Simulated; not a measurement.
Reaction (hydrogenolysis of a Zn–S bond): `C[S][Zn][Br]` + H₂ → `[ZnH][Br]` + CH₃SH

Computed with an electronic-structure code on PBE0-D4/def2-TZVP structures; ΔE is electronic, products minus reactants. CBS: MP2 limit from def2 TZ/QZ plus the TZ coupled-cluster correction, frozen cores. This one scheme is used for every species. Functionals use def2-TZVPP. For Br outer-core shells are correlated without core-valence functions, which leaves a few kJ/mol of doubt a bond. Scalar relativity is left out up to krypton. One conformer a species, not always the lowest.

```csv
level,ΔE (eV)
PBE-D4,0.58
r2SCAN0-D4,0.58
ωB97M-V,0.52
r2SCAN0,0.57
RPA@PBE/def2-TZVPP,0.45
HF/def2-TZVPP,0.42
CCSD/def2-TZVPP,0.48
MP2/def2-QZVPP,0.71
```

(1) What does CCSD(T)/CBS give? (Best estimate.)

Largest T1 diagnostic among the species: 0.012.

## Answers

(1) The calculation gave: +0.66 eV. The listed levels differ from it by -0.08, -0.08, -0.14, -0.09, -0.21, -0.24, -0.18, 0.05 eV.

In def2-TZVPP, CCSD(T) changes the Hartree–Fock value by +0.11 eV (the triples alone add +0.04 eV) and MP2 by +0.21 eV. The D4 term adds +0.08 eV with B3LYP and +0.04 eV with PBE0; it sums over pairs of atoms, weighted by their polarisabilities, and B3LYP, whose exchange is more repulsive, gets the larger term. Leaving LDA and LC-ωPBE aside and taking each functional with its dispersion term where it has one, the values, not all of them listed here, spread over 0.15 eV, from B97M-V to revPBE-D4.

B3LYP here is the variant with VWN-RPA as its local correlation; programs differ in this.

Wall times of runs on species here (2 to 7 atoms): revPBE-D4/def2-TZVPP single point (4 runs), 0.1 to 1.4 s each; PBE0-D4/def2-TZVPP single point (4 runs), 0.05 to 2.1 s each; wB97M-V/def2-TZVPP single point (4 runs), 0.15 to 6.5 s each; PBE0-D4/def2-TZVP vibrational analysis (3 runs), 0.15 to 73 s each. They ran on 2 to 4 threads of Intel Xeon 6975P-C or Intel Xeon Platinum 8581C (where recorded). Some hosts were shared with other jobs. The program was a development build.
